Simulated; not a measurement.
`C=[C](F)[GaH][AlH2]` + `CCCN` → `NCC[CH2][AlH2]` + `C=[C](F)[GaH2]`  (formal exchange of groups at the Al–Ga bond)

Program: an electronic-structure code. Geometries: PBE0-D4/def2-TZVP. ΔE: electronic, gas phase. CBS: MP2 limit from def2 TZ/QZ plus the TZ coupled-cluster correction, frozen cores. DFT in def2-TZVPP. B3LYP here is the variant with VWN-RPA as its local correlation; programs differ in this. For Ga outer-core shells are correlated without core-valence functions, which leaves a few kJ/mol of doubt a bond. Scalar relativity is left out up to krypton. Each species was taken in one conformer, which may not be the lowest.

CCSD(T)/CBS gives +42.5 kJ/mol.

Question: Another level gave +42.6 kJ/mol. Which?
A. HF/def2-TZVPP
B. B3LYP/def2-TZVPP
C. CCSD(T)/def2-TZVPP
D. ωB97X-V/def2-TZVPP

Answer: C. CCSD(T)/def2-TZVPP 42.6, ωB97X-V 38.2, B3LYP 48.6, HF/def2-TZVPP 53.1 kJ/mol.

Largest T1 diagnostic among the species: 0.014.

The D4 term adds −6.3 kJ/mol with B3LYP and −3.3 kJ/mol with PBE0; it sums over pairs of atoms, weighted by their polarisabilities, and B3LYP, whose exchange is more repulsive, gets the larger term. In def2-TZVPP, CCSD(T) changes the Hartree–Fock value by −10.5 kJ/mol (the triples alone add −2.4 kJ/mol) and MP2 changes it by −17.6 kJ/mol.

CCSD(T)/CBS has its own doubt, a few kJ/mol and more with outer-core shells, so smaller differences from it don't rank the levels.

Wall times of runs on species here (8 to 15 atoms): PBE0-D4/def2-TZVPP single point (4 runs), 1.9 to 5.5 s each; wB97X-V/def2-TZVPP single point (4 runs), 5.5 to 12 s each; PBE0-D4/def2-TZVP vibrational analysis (3 runs), 1.7 to 4.3 min each; CCSD(T)/def2-TZVPP single point (4 runs), 87 s to 18 min each. They ran on 2 to 4 threads of Arm Neoverse V1 or Arm Neoverse V2. The hosts were shared, and the program was a development build.
